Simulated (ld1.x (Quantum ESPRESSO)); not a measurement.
## A failed generation for Es (Z = 99)

Input:

```
&input
   title='Es', zed=99., rel=1, dft='PZ', iswitch=3,
   config='[Rn] 5f11 6d0 7s1.75 7p0.25',
   nld=4, rlderiv=3.80, eminld=-6.0, emaxld=5.0, deld=0.02
 /
 &inputp
   pseudotype=2, tm=.true., lloc=1,
   nlcc=.true., new_core_ps=.true.,
   file_pseudopw='Es.UPF', file_wfcaegen='ae.wfc', file_wfcncgen='nc.wfc', file_beta='beta', file_chi='chi'
 /
4
6S  1  0   2.00   0.00  1.70  1.70  0.0
6D  3  2   0.00   0.00  3.50  3.50  0.0
5F  4  3  11.00   0.00  1.00  1.00  0.0
6P  2  1   6.00   0.00  1.70  1.70  0.0
 &test
   configts(1)='5f11 6s2 6p6 6d0 7s1.75 7p0.25'
 /
```

```bash
ld1.x < Es.in > Es.out
```

End of the output:

```
     s(4P/4P) =  1.000000  <r> =   0.3095  <r2> =    0.1087  r(max) =   0.2952
     s(3D/3D) =  1.000000  <r> =   0.1262  <r2> =    0.0186  r(max) =   0.1046
     s(5S/5S) =  1.000000  <r> =   0.5768  <r2> =    0.3719  r(max) =   0.5515
     s(5P/5P) =  1.000000  <r> =   0.6547  <r2> =    0.4812  r(max) =   0.6172
     s(4D/4D) =  1.000000  <r> =   0.3199  <r2> =    0.1176  r(max) =   0.2952
     s(6S/6S) =  1.000000  <r> =   1.2745  <r2> =    1.8175  r(max) =   1.1530
     s(5D/5D) =  1.000000  <r> =   0.7578  <r2> =    0.6524  r(max) =   0.6907
     s(4F/4F) =  1.000000  <r> =   0.3101  <r2> =    0.1118  r(max) =   0.2541
     s(6P/6P) =  1.000000  <r> =   1.6347  <r2> =    3.0254  r(max) =   1.4260
     s(5F/5F) =  1.000000  <r> =   1.1616  <r2> =    1.7059  r(max) =   0.8436
     s(6D/6D) =  1.000000  <r> =   3.7863  <r2> =   18.3579  r(max) =   2.3807
     s(7S/7S) =  1.000000  <r> =   3.8074  <r2> =   16.5174  r(max) =   3.1736
     s(7P/7P) =  1.000000  <r> =   6.1823  <r2> =   44.3234  r(max) =   4.9773

     ------------------------ End of All-electron run ------------------------

     Computing logarithmic derivative in   3.80437

 %%%%%%%%%%%%%%%%%%%%%%%%%%%%%%%%%%%%%%%%%%%%%%%%%%%%%%%%%%%%%%%%%%%%%%%%%%%%%%
     Error in routine run_pseudo (1):
     Errors in PS-KS equation
 %%%%%%%%%%%%%%%%%%%%%%%%%%%%%%%%%%%%%%%%%%%%%%%%%%%%%%%%%%%%%%%%%%%%%%%%%%%%%%

     stopping ...
```

Question: Why did it fail, and what change makes it run?

Answer: The run stopped because the pseudo-atom solver did not find the valence states with the expected number of nodes, which is the usual sign of a ghost state. A run that differs only in the following succeeds: reference 5f11 6s2 6p6 6d0 7s2 7p0. That file is no sound one, though. ld1.x takes every shell without a wave as core, so the model core holds the 7s electrons as well and exchange and correlation see them twice. This cancels in the reference configuration, but the file is broken for other ones, and its errors say nothing about a proper core correction. The answer isn't unique; the calculation gave this one.

Cost: of two timed runs behind this (1 unconverged or failed), the shorter lasted 0.64 s of wall time and the longer 4.9 s, on one thread (processor not recorded). Quantum ESPRESSO was version 7.5.
